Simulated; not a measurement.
The numbers below are computed, except where a source is named.
Th16+, configuration [Xe] 4f14 5d6. Code: a radial shooting solver on a logarithmic mesh with Libxc functionals. Model: scalar-relativistic Kohn-Sham, exchange-only B88, spin-polarised, spherical densities, finite nucleus; open shells are filled with parallel spins first (spin-orbit coupling, left out, can overturn this in heavy ions); Fermi nuclear charge, rms radius 5.7848 fm.

Unscreened Slater integrals over Kohn-Sham orbitals (cm^-1). They are taken over the spin-up orbitals. Empty in this configuration: 6s.

F0(5d,5d): 231030
F2(5d,5d): 123810
F4(5d,5d): 85236
F0(5d,5p): 244000
F2(5d,5p): 129380
G1(5d,5p): 161820
G3(5d,5p): 102910
F0(5d,5s): 253470
G2(5d,5s): 115790
F0(5d,6s): 178660
G2(5d,6s): 31435
F0(5p,5p): 260350
F2(5p,5p): 141240
F0(5p,5s): 272760
G1(5p,5s): 182400
F0(5p,6s): 183580
G1(5p,6s): 19143
F0(5s,5s): 288080
F0(5s,6s): 187330
G0(5s,6s): 12262
F0(6s,6s): 155990

Derived for the open shells (J is the average intra-shell exchange parameter used in DFT+U). 5d: Racah B = F2/49 - 5 F4/441 = 1560 cm^-1, C = 35 F4/441 = 6765 cm^-1, C/B = 4.34, F4/F2 = 0.688, J = (F2 + F4)/14 = 14930 cm^-1.

The calculation behind this needed 0.31 s on one thread (processor not recorded).
